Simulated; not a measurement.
Results of a calculation; reference values are marked as such.
Q: These are the eigenvalues of the occupied orbitals of an atom or ion with whole-number occupations (hartree). Code: a radial shooting solver on a logarithmic mesh with Libxc functionals. Model: non-relativistic Kohn-Sham, PBE, spin-unpolarised, spherical densities, point nucleus.

| orbital | eigenvalue |
|---|---|
| 1s | -5867.728 |
| 2s | -1065.464 |
| 2p | -1038.289 |
| 3s | -290.0614 |
| 3p | -276.1034 |
| 3d | -249.9995 |
| 4s | -83.43739 |
| 4p | -76.49946 |
| 4d | -63.44048 |
| 4f | -45.00698 |
| 5s | -21.26940 |
| 5p | -18.18047 |
| 5d | -12.53677 |
| 5f | -5.21543 |
| 6s | -3.86046 |
| 6p | -2.78317 |
| 6d | -1.03940 |
| 7s | -0.37370 |
| 7p | -0.16671 |

Which element is it, and in what charge state? The configuration may be excited.

A: Z = 115, moscovium, charge 0: Mc in [Rn] 5f14 6d10 7s2 7p3. The list shows which subshells hold electrons but not how many an open one holds; the 1s level, -5867.7 hartree, gives Z - s = 108.3 by -(Z - s)^2/2, which with screening narrows Z to a few neighbours, and the depths of the outer levels then fix element, charge and occupations together.

Run time: the calculation behind this took 0.15 s of wall time on one thread (processor not recorded).
